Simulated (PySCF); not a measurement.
C2H10AlP, neutral, multiplicity 1. Atoms are numbered in the order given.

```xyz
14

Al     0.7602     0.5231     0.0000
H      0.5266     2.1087     0.0000
C      1.2629    -0.3445     1.7076
H      0.7119     0.0547     2.5769
H      2.3356    -0.1739     1.9144
H      1.1186    -1.4392     1.6908
C      1.2629    -0.3445    -1.7076
H      2.3356    -0.1739    -1.9144
H      0.7119     0.0547    -2.5769
H      1.1186    -1.4392    -1.6908
P     -1.7702    -0.0668     0.0000
H     -2.5825     0.3847     1.0724
H     -2.1787    -1.4267     0.0000
H     -2.5825     0.3847    -1.0724
```

Geometry optimised at B3LYP-D3(BJ)/def2-SVP.

These are PySCF with PBE/pcSseg-1 values and carry that method's errors.

GIAO shieldings, no solvent; atoms alike by connectivity are averaged. δ = σ(ref) − σ: ¹H against TMS (σ = 31.49 ppm); ¹³C against TMS (σ = 182.0 ppm); ³¹P against PH3 (σ = 576.8 ppm), references at their B3LYP-D3(BJ)/def2-TZVP geometries, non-relativistic.

```csv
atoms,nucleus,count,δ (ppm)
H2,¹H,1,4.76
"H12, H13, H14",¹H,3,3.40
"H4, H5, H6, H8, H9, H10",¹H,6,-0.27
"C3, C7",¹³C,2,?
P11,³¹P,1,?
```

Problem. Some entries are withheld; supply them. (The exact figures need the calculation; the answer reports its results.)

Solution. 
- P11, δ (ppm): 58.0
- C3, C7, δ (ppm): -9.9
